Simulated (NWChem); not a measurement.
System: BH₃OF₂; SMILES of its parts FBF.O

```xyz
7

B     -0.4718    -0.3135     0.0000
H     -1.6890    -0.2705     0.0000
F      0.1623    -0.6991     1.1519
F      0.1623    -0.6991    -1.1519
O     -0.0038     1.4346     0.0000
H      0.5951     1.4626     0.7769
H      0.5951     1.4626    -0.7769
```
Atoms are numbered in this order, from 1.

Level: PBE-D3(BJ)/def2-SVP (NWChem), optimised geometry, unscaled harmonic frequencies. 

Task: List the harmonic frequencies with IR intensities, and the thermochemistry.

Result: 
```json
[
 {"frequency (cm⁻¹)": "186", "IR intensity (km/mol)": "70.2"},
 {"frequency (cm⁻¹)": "265", "IR intensity (km/mol)": "0.1"},
 {"frequency (cm⁻¹)": "273", "IR intensity (km/mol)": "14.7"},
 {"frequency (cm⁻¹)": "446", "IR intensity (km/mol)": "182.9"},
 {"frequency (cm⁻¹)": "498", "IR intensity (km/mol)": "117.8"},
 {"frequency (cm⁻¹)": "682", "IR intensity (km/mol)": "6.9"},
 {"frequency (cm⁻¹)": "691", "IR intensity (km/mol)": "76.6"},
 {"frequency (cm⁻¹)": "988", "IR intensity (km/mol)": "102.1"},
 {"frequency (cm⁻¹)": "1037", "IR intensity (km/mol)": "9.7"},
 {"frequency (cm⁻¹)": "1063", "IR intensity (km/mol)": "176.6"},
 {"frequency (cm⁻¹)": "1292", "IR intensity (km/mol)": "285.6"},
 {"frequency (cm⁻¹)": "1567", "IR intensity (km/mol)": "64.6"},
 {"frequency (cm⁻¹)": "2566", "IR intensity (km/mol)": "192.3"},
 {"frequency (cm⁻¹)": "3614", "IR intensity (km/mol)": "38.4"},
 {"frequency (cm⁻¹)": "3710", "IR intensity (km/mol)": "131.9"}
]
```

```
Item                                                                               Result
-----------------------------------------------------------------------  ----------------
zero-point energy                                                           27.0 kcal/mol
thermal correction to the enthalpy at 298.15 K (with zero-point energy)     30.8 kcal/mol
heat capacity Cv                                                         16.9 cal/(mol K)
entropy at 298.15 K and 1 atm (symmetry number 1)                        70.8 cal/(mol K)
dipole moment                                                                      3.70 D
```

Rigid rotor and harmonic oscillator.
